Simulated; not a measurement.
All numbers were calculated with an electronic-structure code.

A structure relaxed at PBE0-D4/def2-TZVP, charge 0, multiplicity 1:

```xyz
12

B    -0.136    1.493   -1.707
Al    0.484   -0.074   -0.409
N     1.913   -1.074   -0.686
C    -0.531   -0.507    1.213
C    -1.653    0.097    1.595
Cl    0.100   -1.794    2.225
H    -0.948    1.334   -2.575
H     0.286    2.613   -1.621
H     2.188   -1.817   -0.063
H     2.558   -1.002   -1.455
H    -2.064    0.895    0.983
H    -2.198   -0.164    2.498
```

Q: Give its formula and SMILES.

A: C2H6AlBClN, `[BH2][Al]([NH2])[C](=C)Cl`.

Q: Summarise the bond lengths by kind.

A: 1 × Al–B 2.127 Å; 2 × B–H 1.199 to 1.200 Å; 1 × Al–N 1.765 Å; 1 × Al–C 1.962 Å; 2 × H–N 1.006 to 1.008 Å; 1 × C–C 1.330 Å; 1 × C–Cl 1.754 Å; 2 × C–H 1.086 Å.

Wall-clock time of a run on this molecule: PBE0-D4/def2-TZVP relaxation, 4.1 min. It ran on 4 threads of Arm Neoverse V2. Shared host; development build.
